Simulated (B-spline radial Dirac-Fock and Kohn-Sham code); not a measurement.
Model: Dirac-Fock densities. Program: a radial B-spline solver.

**Question.** This computed X-ray form factor belongs to an atom or ion in its tabulated ground configuration. Which?

```csv
sin θ/λ (Å⁻¹),f₀
0.1,69.463
0.13,69.096
0.26,66.518
0.42,61.587
0.52,57.899
0.83,46.029
2.12,19.221
4.26,9.617
5.38,6.930
```

**Answer.** Md³¹⁺, with 70 electrons in [Xe] 4f14 5d2. f₀ tends to the number of electrons as s goes to zero, which the first rows give only roughly, and the rate of fall reflects the nuclear charge, 101.

**Question.** This computed X-ray form factor belongs to an atom or ion in its tabulated ground configuration. Which?

```
sin θ/λ (Å⁻¹)      f₀
         0.08  35.931
          0.1  35.892
         0.13  35.818
          0.5  33.466
         0.64  32.018
         1.01  27.478
          1.6  20.558
         4.03   7.581
          6.4   4.563
```

**Answer.** Fr⁵¹⁺, with 36 electrons in [Ar] 3d10 4s2 4p6. f₀ tends to the number of electrons as s goes to zero, which the first rows give only roughly, and the rate of fall reflects the nuclear charge, 87.

**Question.** This computed X-ray form factor belongs to an atom or ion in its tabulated ground configuration. Which?

```
sin θ/λ (Å⁻¹)      f₀
         0.05  19.987
         0.13  19.916
         0.16  19.872
         0.24  19.715
         0.29  19.585
         0.54  18.616
         0.66  17.986
         0.81  17.085
          1.2  14.412
```

**Answer.** Sm⁴²⁺, with 20 electrons in [Ar] 3d2. f₀ tends to the number of electrons as s goes to zero, which the first rows give only roughly, and the rate of fall reflects the nuclear charge, 62.

**Question.** This computed X-ray form factor belongs to an atom or ion in its tabulated ground configuration. Which?

| sin θ/λ (Å⁻¹) | f₀ |
| --- | --- |
| 0.2 | 29.824 |
| 0.25 | 29.725 |
| 0.3 | 29.606 |
| 1 | 26.096 |
| 1.1 | 25.392 |
| 1.2 | 24.661 |
| 1.6 | 21.598 |
| 2.5 | 15.184 |
| 4 | 8.419 |

**Answer.** Np⁶³⁺, with 30 electrons in [Ar] 3d10 4s2. f₀ tends to the number of electrons as s goes to zero, which the first rows give only roughly, and the rate of fall reflects the nuclear charge, 93.
